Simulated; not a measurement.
`[OH][GaH][CH2][SiH3]` and `[OH][Ga]([F])[CH2][SiH3]` differ in one atom or group.

PBE0-D4/def2-TZVP geometries, multiplicity 1. Each molecule was computed in one conformer, which needn't be the lowest.

Scalar relativity is left out up to krypton.

```
                                        property  `[OH][GaH][CH2][SiH3]`
            HOMO–LUMO gap (PBE0/def2-TZVPP) / eV                    7.13
               HOMO energy (PBE/def2-TZVPP) / eV                   -6.80
size of the dipole moment (B3LYP/def2-TZVPP) / D                    1.99
              HOMO energy (PBE0/def2-TZVPP) / eV                   -8.06
             LUMO energy (B3LYP/def2-TZVPP) / eV                   -1.20
               LUMO energy (PBE/def2-TZVPP) / eV                   -1.72
```

Task: What does the change do to each property? (Best estimate.)

Result: The calculation gave: 
```json
{"property": "HOMO–LUMO gap (PBE0/def2-TZVPP) / eV", "`[OH][Ga]([F])[CH2][SiH3]`": "7.99", "shift": "0.86"}
{"property": "HOMO energy (PBE/def2-TZVPP) / eV", "`[OH][Ga]([F])[CH2][SiH3]`": "-7.36", "shift": "-0.56"}
{"property": "size of the dipole moment (B3LYP/def2-TZVPP) / D", "`[OH][Ga]([F])[CH2][SiH3]`": "3.77", "shift": "1.78"}
{"property": "HOMO energy (PBE0/def2-TZVPP) / eV", "`[OH][Ga]([F])[CH2][SiH3]`": "-8.74", "shift": "-0.68"}
{"property": "LUMO energy (B3LYP/def2-TZVPP) / eV", "`[OH][Ga]([F])[CH2][SiH3]`": "-1.08", "shift": "0.12"}
{"property": "LUMO energy (PBE/def2-TZVPP) / eV", "`[OH][Ga]([F])[CH2][SiH3]`": "-1.64", "shift": "0.08"}
```

With PBE0 the HOMO falls by 0.68 eV and the LUMO rises by 0.18 eV, so the gap widens by about 0.86 eV. PBE moves the HOMO by -0.56 eV and ωB97M-V by -0.72 eV. Dipoles are sizes alone; their direction can turn.

B3LYP here is the variant with VWN-RPA as its local correlation; programs differ in this.

Positive LUMOs are unbound, so they and the gaps depend on the basis.

Wall-clock times of runs on species here (11 atoms): PBE0-D4/def2-TZVPP single point (2 runs), 3.4 to 3.9 s each; wB97M-V/def2-TZVPP single point (2 runs), 14 to 15 s each; PBE0-D4/def2-TZVP relaxation (2 runs), 94 s to 1.8 min each. They ran on 4 threads of Arm Neoverse V1 or Arm Neoverse V2. The hosts were shared, so the times are rough. The program was a development build.
